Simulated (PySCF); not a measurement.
Ionising InAt

r²SCAN; basis In def2-SVP with ECP28, At def2-SVP with ECP60; scalar-relativistic core potentials; PySCF 2.14. Neutral (UKS): singlet (closed shell), Re = 2.872 Å, ωe = 154 cm⁻¹, De = 3.45 eV, HOMO -6.00 eV, LUMO -2.43 eV.

InAt⁺ (UKS): doublet (π ↑), Re = 3.361 Å, ωe = 78.6 cm⁻¹. The energies at the minima are -452.88267 hartree for InAt and -452.56816 for InAt⁺.

Q: Work out the adiabatic ionisation energy, without and with harmonic zero-point energies (1 hartree = 27.2114 eV, 1 eV = 8065.5 cm⁻¹), and the change of the bond length.

A: At r²SCAN: 0.31451 hartree = 8.558 eV between the minima; the zero-point term (78.6 − 154.0)/2 cm⁻¹ = -0.005 eV makes it 8.554 eV. Re changes by +48.9 pm against the neutral. Minus the HOMO energy is 6.00 eV, -2.56 eV from the value between the minima; self-interaction puts the Kohn–Sham level too high, less so with exact exchange. The electron leaves a π orbital, and the ion is left as a loose complex of an ion and an atom.

Spin–orbit coupling is left out, which matters for elements this heavy, above all for dissociation energies. States were picked by a PBE0 search and need not be the measured ground states.
